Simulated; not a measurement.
`C[O][Al]([F])[O]C` + `N[Si](N)(F)F` → `CN[Si](N)(F)F` + `C[O][Al]([OH])[F]`  (substitution at a C–O bond)

Gas-phase electronic energies from the program, PBE0-D4/def2-TZVP geometries. CCSD(T)/CBS is the MP2 limit (def2-TZVPP, def2-QZVPP) plus CCSD(T) − MP2 in def2-TZVPP, frozen cores. This one scheme is used for every species. DFT in def2-TZVPP. B3LYP here is the variant with VWN-RPA as its local correlation; programs differ in this. Each species was taken in one conformer, which may not be the lowest.

`C[O][Al]([F])[O]C`:

Cartesian coordinates in Å:
```
C -1.949 -0.490 -0.571
O -0.922 -0.044 -1.403
Al 0.678 0.423 -1.306
F 1.406 0.877 -2.702
O 1.604 0.469 0.081
C 1.494 0.206 1.447
H -2.799 0.198 -0.622
H -1.641 -0.571 0.478
H -2.294 -1.476 -0.898
H 1.706 1.114 2.022
H 2.221 -0.557 1.742
H 0.496 -0.149 1.732
```

`N[Si](N)(F)F`:

```xyz
9

N     0.344   -1.191    0.758
Si   -0.513    0.026   -0.029
N     0.547    1.145   -0.707
F    -1.479   -0.739   -1.036
F    -1.505    0.891    0.865
H     1.069   -0.979    1.421
H    -0.048   -2.107    0.892
H     1.318    0.857   -1.285
H     0.268    2.096   -0.880
```

`CN[Si](N)(F)F`:

Z-matrix (Å, degrees):
```
C
N 1 1.449
H 1 1.096 2 112.7
H 1 1.090 2 109.5 3 -119.9
H 1 1.094 2 111.0 3 121.6
Si 2 1.682 1 126.7 3 100.0
H 2 1.007 1 114.2 3 -63.7
F 6 1.593 2 105.7 1 30.4
N 6 1.685 2 110.1 1 157.1
F 6 1.593 2 116.6 1 -83.7
H 9 1.005 6 121.8 2 -54.2
H 9 1.006 6 121.1 2 151.5
```

`C[O][Al]([OH])[F]`:

Cartesian coordinates in Å:
```
C 0.339 0.383 -1.525
O -0.520 0.605 -0.442
Al -0.628 0.023 1.117
O 0.480 -1.108 1.691
F -1.839 0.578 2.078
H 0.816 1.323 -1.819
H -0.231 0.011 -2.382
H 1.126 -0.344 -1.295
H 0.457 -1.469 2.576
```

CCSD(T)/CBS gives -26.7 kJ/mol.

Another level gave -24.7 kJ/mol. Which?
A. B3LYP/def2-TZVPP
B. HF/def2-TZVPP
C. PBE/def2-TZVPP
D. MP2/def2-TZVPP

C. PBE -24.7, MP2/def2-TZVPP -29.0, HF/def2-TZVPP -15.4, B3LYP -20.4 kJ/mol.

Largest T1 diagnostic among the species: 0.012.

In def2-TZVPP, CCSD(T) changes the Hartree–Fock value by −10.6 kJ/mol (the triples alone add −1.1 kJ/mol) and MP2 changes it by −13.6 kJ/mol.

CCSD(T)/CBS has its own doubt, a few kJ/mol and more with outer-core shells, so smaller differences from it don't rank the levels.

Wall times of runs on species here (9 to 12 atoms): PBE0-D4/def2-TZVPP single point (4 runs), 1.2 to 12 s each on 2 to 4 threads; CCSD(T)/def2-QZVPP single point, 19 s on one NVIDIA H100 GPU, with 2 threads; MP2/def2-QZVPP single point (3 runs), 9 to 60 s each on 4 threads; PBE0-D4/def2-TZVP relaxation (4 runs), 19 s to 1.8 min each on 2 to 4 threads; CCSD(T)/def2-TZVPP single point (4 runs), 8 s to 7.1 min each on 2 to 4 threads, plus one NVIDIA H100 GPU for one of the runs; PBE0-D4/def2-TZVP vibrational analysis (3 runs), 74 s to 6.4 min each on 2 to 4 threads. They ran on various AMD EPYC and Arm Neoverse processors (where recorded). Some hosts and some GPUs were shared, and the program was a development build.
